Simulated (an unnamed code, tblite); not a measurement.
Cost and result up the ladder for cis-TiF2(malonaldehydate)2 (C6H6F2O4Ti) (19 atoms). Total charge 0; singlet. Geometry: PBE-D4/def2-SVP.

```xyz
19

Ti    0.0020   -1.2134   -0.9311
F    -0.9322   -1.4842   -2.3941
F     0.9392   -2.6947   -0.8129
O    -0.9622    0.6614   -0.6854
C    -1.8221    1.0219    0.1679
C    -2.4302    0.1792    1.1296
C    -2.1804   -1.1946    1.1367
O    -1.3569   -1.8070    0.3668
H    -2.1374    2.0936    0.1385
H    -3.1689    0.5971    1.8260
H    -2.7413   -1.8437    1.8463
O     1.3601   -0.1103   -1.8381
C     2.1808    0.7937   -1.4445
C     2.4279    1.1428   -0.1152
C     1.8196    0.4304    0.9466
O     0.9620   -0.4891    0.8177
H     2.7423    1.3122   -2.2541
H     3.1645    1.9252    0.1095
H     2.1331    0.6797    1.9899
```

The unnamed code on 4 threads of Arm Neoverse V1 on a shared host; xTB runs through tblite. Times are rough, summed over both states, and most runs start from the orbitals of an earlier one. PBE0-D4/def2-SVP serves as the yardstick here, not as an exact answer. The other state is a triplet.

The xTB rows come from tblite.

xTB has no spin-polarisation term.

```csv
level,functions,wall time,vertical triplet (eV),difference from PBE0-D4/def2-SVP (eV)
GFN2-xTB,63,-,2.83,0.00
GFN1-xTB,69,-,2.98,0.15
PBE-D4/def2-SVP,229,22 s,2.76,-0.07
PBE0-D4/def2-SVP,229,32 s,2.84,0.00
```
